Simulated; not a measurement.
Values are calculated unless marked as measured or tabulated.
Exchange energies: the exact (Fock) value of the Kohn-Sham orbitals and density-functional approximations, in hartree. Species: Rf2+ [Rn] 5f14 7s2; Bh [Rn] 5f14 6d5 7s2; S+ [Ne] 3s2 3p3. Code: a radial shooting solver on a logarithmic mesh with Libxc functionals. Model: non-relativistic Kohn-Sham, exchange-only B88, spin-polarised, spherical densities, point nucleus. Every spin shell is full or empty, so the densities are truly spherical. Functionals are evaluated on that one density, not self-consistently.

| functional | Rf2+ | Bh | S+ |
|---|---|---|---|
| exact | -527.408 | -553.015 | -24.7478 |
| LDA | -509.76 | -534.61 | -22.777 |
| B88 | -527.82 | -553.27 | -24.746 |
| PBE | -525.81 | -551.19 | -24.614 |
| RPBE | -526.31 | -551.69 | -24.754 |
| WC | -524.62 | -549.97 | -24.353 |
| AM05 | -510.57 | -535.43 | -23.025 |
| G96 | -530.05 | -555.63 | -24.766 |
| EV93 | -524.54 | -549.80 | -25.055 |

Timing: 3 timed runs behind this needed 0.12 to 0.34 s of wall time each, on one thread of Arm Neoverse V2. The hosts were shared, so the times are rough.
